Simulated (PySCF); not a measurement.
Species: Te(vinyl)2, C₄H₆Te.
Bonds: Te1–C2, Te1–C7, C2–C3, C7–C8. Hydrogens: H4 on C2; H5, H6 on C3; H9 on C7; H10, H11 on C8.

The calculation used PBE0-D3(BJ)/def2-SVP geometry optimisation, gas phase, def2 core potentials past Kr in PySCF.

(1) How far are the bound atoms from Te1?

(2) What is the shape at Te1?

(3) What are the other bond lengths?

(4) Give some angles away from the centre.

(5) What are the rotational constants (commonest isotopes, rigid rotor)?

## Answers

(1) 2 atoms: C2 2.102 Å, C7 2.103 Å. The nearest atom not counted as bound is H9, at 2.73 Å (others tie with it).

(2) Bent: angle 94.1°.

(3) C2–C3, C7–C8 1.333 Å; C2–H4, C7–H9 1.096 Å; C3–H5, C8–H10 1.094 Å; C3–H6 1.094 Å; C8–H11 1.094 Å.

(4) Te1–C2–C3 125.4°.

(5) A = 6786, B = 1682, C = 1350 MHz: an asymmetric top.

Point group: near Cs, missed by 0.19 Å at most; the miss may be what the optimiser left on a soft mode. Charge 0, singlet. No PBE0-D3(BJ)/def2-SVP frequencies stand behind this structure, so it isn't proved a minimum.

One conformer stands for the species.

The PBE0-D3(BJ)/def2-SVP geometry optimisation behind this (11 atoms in its input) needed 22 s (wall time) on one thread of AMD EPYC 9B45, with a peak memory of 0.43 GiB. The host was shared with other jobs, which can slow a run.
